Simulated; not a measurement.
Total energies of SiH2Me(nBu) (C5H14Si) from the program at PBE-D4/def2-TZVP, gas phase (1 Eh = 27.2114 eV = 2625.5 kJ/mol). The reference geometry is relaxed at PBE-D4/def2-SVP.

```tsv
state	geometry	energy (Eh)
charge 0 singlet	reference	-488.11317
charge 1 doublet	reference	-487.76159
free Si atom (triplet)	–	-289.22285
free H atom (doublet)	–	-0.49962
free C atom (triplet)	–	-37.79597
```

Q: Work out the vertical ionisation energy to the doublet.

A: E(charge 1 doublet) − E(charge 0 singlet) = -487.76159 − (-488.11317) = 0.35158 Eh = 9.57 eV. For comparison, −ε of the highest occupied level is 6.87 eV at this level, 2.70 eV less.

Q: What is the binding energy per atom against free atoms?

A: Atoms: 1 × (-289.22285) + 14 × (-0.49962) + 5 × (-37.79597) = -485.19738 Eh. Binding: -485.19738 − (-488.11317) = 2.91579 Eh = 79.34 eV, or 3.97 eV for each of 20 atoms (no zero-point energy, no counterpoise term).

Time and hardware: of two timed runs behind this (PBE-D4/def2-TZVP single point; inputs of 20 atoms), the shorter needed 6 s of wall time and the longer 20 s, on 4 threads of Intel Xeon at 2.5 GHz. The hosts were shared with other jobs. The program was a development build.
